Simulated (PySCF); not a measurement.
F$_{4}$Ti, charge -1, doublet, at a GFN2-xTB geometry (such geometries of metal compounds can be far from the true shape) (the multiplicity is a formal guess); HF/def2-SVP in PySCF.

This input is right and runs as meant.

PySCF was given this input:
```python
from pyscf import gto, scf

mol = gto.M(
    atom='''
Ti
F  1 1.797392
F  1 1.797392 2 99.877133
F  1 1.797392 2 99.877133 3 -135.004363
F  1 1.797392 4 99.877133 2 135.004363
''',
    basis='def2-svp',
    charge=-1,
    spin=1,
    verbose=4,
)

mf = scf.UHF(mol)
mf.kernel()
mf.analyze()
```

It converges to -1246.07509 Eh.

Edit:
```diff
 mf = scf.UHF(mol)
+mf.max_cycle = 2
 mf.kernel()
```

What does the program do after this edit?

max_cycle is too small for the SCF. The run doesn't converge: `SCF not converged.`.

Edit:
```diff
-mf = scf.UHF(mol)
+mf = scf.RHF(mol)
 mf.kernel()
```

What does the program do after this edit?

A restricted method was typed for an open shell. The run ends without an error, but with the result of another method (restricted open-shell): -1246.07339 Eh against -1246.07509 Eh for the correct input (1.07 kcal/mol).

Edit:
```diff
     spin=1,
+    max_memory=4,
 )
```

Predict the outcome of the edited job.

max_memory was typed in GB, but PySCF reads MB. The program accepts it and gives the same energy as the correct input, -1246.07509 Eh, so here the slip costs only time (roughly 12 s against 3 s, on shared cores).
